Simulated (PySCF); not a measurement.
## Radial density of Bk⁷⁰⁺ (berkelium, charge +70)

B3LYP, [Ar] 3d9, 2D determinant. Computed with PySCF 2.14 in an uncontracted even-tempered set (17 s from 22 bohr⁻², ratio 2.5; 13 p from 29 bohr⁻², ratio 2.5; 7 d from 29 bohr⁻², ratio 2.5; 4 f from 120 bohr⁻², ratio 2.7; 3 g from 170 bohr⁻², ratio 2.7), with the spin-free X2C one-electron Hamiltonian (Gaussian nucleus).

```json
{"r (bohr)": "0.0115", "4πr²ρ (e/bohr)": "131.9", "4πr²(ρα − ρβ)": "0.0053"}
{"r (bohr)": "0.0193", "4πr²ρ (e/bohr)": "126.2", "4πr²(ρα − ρβ)": "0.0753"}
{"r (bohr)": "0.0325", "4πr²ρ (e/bohr)": "178.7", "4πr²(ρα − ρβ)": "0.6648"}
{"r (bohr)": "0.0546", "4πr²ρ (e/bohr)": "155.5", "4πr²(ρα − ρβ)": "3.5302"}
{"r (bohr)": "0.0918", "4πr²ρ (e/bohr)": "140.3", "4πr²(ρα − ρβ)": "8.3877"}
{"r (bohr)": "0.154", "4πr²ρ (e/bohr)": "108.2", "4πr²(ρα − ρβ)": "5.3618"}
{"r (bohr)": "0.260", "4πr²ρ (e/bohr)": "7.790", "4πr²(ρα − ρβ)": "0.3859"}
{"r (bohr)": "0.437", "4πr²ρ (e/bohr)": "0.02522", "4πr²(ρα − ρβ)": "0.0015"}
```

Densities and radii are taken from the X2C orbitals without a picture-change correction, which distorts them close to the nucleus.

Spin-orbit coupling, absent here, splits the open shell strongly.
